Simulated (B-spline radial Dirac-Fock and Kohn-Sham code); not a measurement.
# Bh⁴⁺ 6d3/2: cross section and angular parameters

System: Bh⁴⁺ in the configuration [Rn] 5f14 6d3 (predicted ground configuration); threshold 48.93 eV (orbital energy of the model). Model: Dirac-Hartree-Slater photoionisation with a Latter tail; cross sections with all multipoles, angular parameters from the dipole term and its interference with E2. Program: an atomic code on a B-spline grid.

For linearly polarised light dσ/dΩ = σ/(4π) [1 + β P₂(cos θ) + (δ + γ cos²θ) sin θ cos φ], with θ from the polarisation vector and φ the angle between the beam and the projection of the electron momentum on the plane normal to the polarisation.

```tsv
hν (eV)	σ (kb)	β	γ	δ
97.5	201	1.437	0.026	-0.003
100	184	1.469	0.017	-0.003
118	?	?	?	?
183	17.9	1.682	0.402	-0.006
210	11.2	1.271	0.558	-0.038
216	10.3	1.155	0.577	-0.044
317	5.33	-0.539	0.134	-0.011
444	4.74	-0.710	-0.116	0.081
510	4.57	-0.535	-0.070	0.094
600	4.31	-0.297	0.025	0.093
623	4.24	-0.241	0.049	0.091
800	3.64	0.107	0.184	0.067
850	3.48	0.185	0.207	0.060
1000	3.01	0.378	0.246	0.040
1040	2.90	0.421	0.250	0.036
1320	2.22	0.658	0.232	0.013
1486.9	1.91	0.761	0.202	0.005
2000	1.24	0.978	0.094	-0.004
2810	0.697	1.170	-0.017	0.003
2984.4	0.624	1.198	-0.029	0.006
3950	0.362	1.310	-0.033	0.023
4010	0.351	1.316	-0.031	0.025
4320	0.301	1.340	-0.014	0.030
4920	0.228	1.377	0.035	0.041
5630	0.169	1.409	0.112	0.052
6000	0.146	1.421	0.158	0.057
8660	0.0598	1.467	0.539	0.090
9251.7	0.0505	1.471	0.628	0.096
9770	0.0438	1.473	0.706	0.101
12800	0.0212	1.471	1.147	0.128
```

Problem. Give the values at 118 eV.

Solution. σ = 100 kb, β = 1.666, γ = -0.054, δ = 0.004.

Values without a named source are computed, but for edge energies of neutral atoms, which are taken from tables.
